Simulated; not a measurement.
Reactions of H$_{2}$SSi (`[SiH]S`).

Computed with an electronic-structure code on PBE0-D4/def2-TZVP structures; ΔE is electronic, products minus reactants. CCSD(T)/CBS is the MP2 limit (def2-TZVPP, def2-QZVPP) plus CCSD(T) − MP2 in def2-TZVPP, frozen cores. Small cases extrapolate CCSD(T) itself. DFT in def2-TZVPP. For Br outer-core shells are correlated without core-valence functions, which leaves a few kJ/mol of doubt a bond. Scalar relativity is left out up to krypton. Each species was taken in one conformer, which may not be the lowest.

```json
{"reaction": "`[SiH]S` + `CC(C)BCl` → `CC(C)[SiH]` + `SBCl`", "PBE0-D4 (eV)": "0.54"}
{"reaction": "`[SiH]S` + `C[Si](N)(O)Cl` → `C[Si]S` + `N[SiH](O)Cl`", "PBE0-D4 (eV)": "0.15"}
{"reaction": "`[SiH]S` + `C[CH2][Al]([CH3])[OH]` → `CC[SiH]` + `[CH3][Al]([OH])[SH]`", "PBE0-D4 (eV)": "0.08"}
{"reaction": "`[SiH]S` + `CSC=O` → `CS[Si]S` + `C=O`", "PBE0-D4 (eV)": "-0.74"}
{"reaction": "`[SiH]S` + `O[SiH2][SiH2]Br` → `S[Si]Br` + `O[SiH2][SiH3]`", "PBE0-D4 (eV)": "-0.38"}
{"reaction": "`[SiH]S` + `[SiH3]N[SiH3]` → `[SiH]N([SiH3])[SiH3]` + H₂S", "PBE0-D4 (eV)": "0.15"}
{"reaction": "`[SiH]S` + `F[Si]N([SiH3])[SiH3]` → `F[Si]S` + `[SiH]N([SiH3])[SiH3]`", "PBE0-D4 (eV)": "0.31"}
{"reaction": "`[SiH]S` + `[SiH3]OB(O[SiH3])O[SiH3]` → `[SiH3]O[Si]S` + `[SiH3]OBO[SiH3]`", "PBE0-D4 (eV)": "0.02"}
{"reaction": "`[SiH]S` + H–F → `F[SiH]` + H₂S", "PBE0-D4 (eV)": "-0.19"}
```

Question: Give the CCSD(T)/CBS values in the same order. (Estimate.)

Answer: The calculation gave: 0.64, 0.13, 0.03, -0.81, -0.34, 0.07, 0.31, -0.04, -0.31 eV.

Largest T1 diagnostic: 0.016, for `[SiH]S`.

Extrapolated directly: `[SiH]S` + `[SiH3]N[SiH3]` → `[SiH]N([SiH3])[SiH3]` + H₂S; `[SiH]S` + H–F → `F[SiH]` + H₂S.

Wall-clock times of runs on species here (2 to 16 atoms): PBE0-D4/def2-TZVPP single point (26 runs), 0.15 to 8.5 s each on 2 to 4 threads, plus one NVIDIA H100 GPU for one of the runs; PBE0-D4/def2-TZVP vibrational analysis (25 runs), 1.2 s to 3.9 min each on 2 to 4 threads, plus one NVIDIA H100 GPU for 2 of the runs. They ran on various AMD EPYC and Arm Neoverse processors (where recorded). Some hosts and some GPUs were shared with other jobs. The program was a development build.
